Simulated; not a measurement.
Db I, 105 electrons, occupied as [Rn] 5f14 6d4.25 7s0.75 (fractional occupations, a model configuration). Calculated with a radial shooting solver on a logarithmic mesh with Libxc functionals: Dirac Kohn-Sham, PBE, spin-unpolarised, spherical densities, finite nucleus; open shells are shared between the two j in proportion to 2j + 1; Fermi nuclear charge, rms radius 5.96 fm (estimated from 0.836 A^(1/3) + 0.57 fm).

Spin-orbit splittings of the eigenvalues, e(l+1/2) - e(l-1/2), with zeta = 2 splitting/(2l+1) and mean radii in bohr:

\begin{tabular}{lrrrrr}
shell & occ. & splitting (eV) & zeta (eV) & <r> j=l-1/2 & <r> j=l+1/2 \\ \hline
2p & 6 & 7571 & 5048 & 0.03592 & 0.04810 \\
3p & 6 & 1803 & 1202 & 0.1111 & 0.1328 \\
3d & 10 & 331.9 & 132.8 & 0.1136 & 0.1197 \\
4p & 6 & 500.1 & 333.4 & 0.2531 & 0.2937 \\
4d & 10 & 85.91 & 34.36 & 0.2861 & 0.2974 \\
4f & 14 & 24.53 & 7.009 & 0.2781 & 0.2834 \\
5p & 6 & 135.1 & 90.08 & 0.5284 & 0.6119 \\
5d & 10 & 19.69 & 7.878 & 0.6598 & 0.6871 \\
5f & 14 & 3.329 & 0.9511 & 0.8896 & 0.9168 \\
6p & 6 & 22.49 & 14.99 & 1.223 & 1.498 \\
6d & 4.25 & 1.037 & 0.4148 & 2.501 & 2.824 \\
\end{tabular}

Cost: the calculation behind this took 0.17 s of wall time on one thread (processor not recorded).
